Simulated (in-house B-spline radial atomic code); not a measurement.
Cr⁶⁺. Computed with a B-spline radial atomic code. Model: all-electron spherical atom, spin shells full or empty, radial basis limit, no spin-orbit coupling: exact exchange with a local potential (Slater, KLI or optimised effective potential, whose far tail is KLI's), no correlation.

Exchange potential has not reached -1/r at the last radius.

The run also made RPA and GW results, which its time includes.

The Slater potential averages the orbital exchange potentials with the orbital densities as weights, KLI adds orbital constants, and the optimised effective potential minimises the exact-exchange energy among local potentials. So their energies lie above Hartree-Fock in the order OEP, KLI, Slater. All fall off as −1/r, unlike LDA and GGA exchange.

Command:
```bash
python run_gw.py task.json out
```
Settings (lengths in bohr, energies in hartree):
```
Z                      24
electrons              18
configuration          [Ne] 3s2 3p6
hamiltonian            nr
method                 kli
lmax                   9
spin_polarised         False
box_radius             9.29
intervals              67
```

Run time, properties included: 2.8 s on 1 thread of Arm Neoverse N1 (shared host).

Given: hamiltonian non-relativistic; mean-field start exchange-only KLI.

Computed: energy above Hartree-Fock 8.0976 millihartree; virial ratio -E/T less 1 -0.000104.

| radius (bohr) | r times exchange potential (hartree bohr) |
| --- | --- |
| 0.00208 | -0.040202 |
| 0.00252 | -0.04866 |
| 0.00306 | -0.059007 |
| 0.00371 | ? |
| 0.0045 | -0.086368 |
| 0.00545 | -0.10419 |
| 0.0066 | -0.12546 |
| 0.008 | -0.15088 |
| 0.0097 | -0.1809 |
| 0.0118 | -0.2166 |
| 0.0142 | -0.25533 |
| 0.0173 | -0.30186 |
| 0.0209 | -0.35074 |
| 0.0254 | -0.40395 |
| 0.0307 | -0.45566 |
| 0.0373 | -0.50469 |
| 0.0452 | ? |
| 0.0547 | -0.56818 |
| 0.0663 | -0.57572 |
| 0.0804 | -0.57385 |
| 0.0974 | -0.59043 |
| 0.118 | -0.65974 |
| 0.143 | -0.77917 |
| 0.173 | -0.91036 |
| 0.21 | -1.0206 |
| 0.255 | -1.0783 |
| 0.309 | -1.0593 |
| 0.374 | -0.95358 |
| 0.454 | -0.83616 |
| 0.55 | -0.93081 |
| 0.666 | -1.1459 |
| 0.808 | -1.3107 |
| 0.979 | -1.3843 |
| 1.19 | -1.3722 |
| 1.44 | -1.306 |
| 1.74 | -1.2238 |
| 2.11 | -1.1484 |

(1) What belongs in the row 0.00371?

(2) What belongs in the row 0.0452?

| occupied | level (hartree) | Hartree-Fock level (hartree) |
| --- | --- | --- |
| 1s | -219.15 | -224.67 |
| 2s | ? | ? |
| 2p | -25.525 | -26.557 |
| 3s | -6.9444 | -7.2255 |
| 3p | -5.8875 | -5.8917 |

(3) What belongs in the row 2s?

| empty | level (hartree) |
| --- | --- |
| 3d | -4.2044 |
| 4s | ? |
| 4p | -2.5167 |
| 4d | -2.0084 |

(4) What belongs in the row 4s?

Results:

(1) r times exchange potential (hartree bohr): -0.071405.

(2) r times exchange potential (hartree bohr): -0.54378.

(3) level (hartree): -29.151; Hartree-Fock level (hartree): -30.642.

(4) level (hartree): -2.8515.

The highest level, 3p, differs from Hartree-Fock by +0.12 eV and the deepest, 1s, by +150 eV: a local potential can match the highest level but can't give each shell its own exchange.
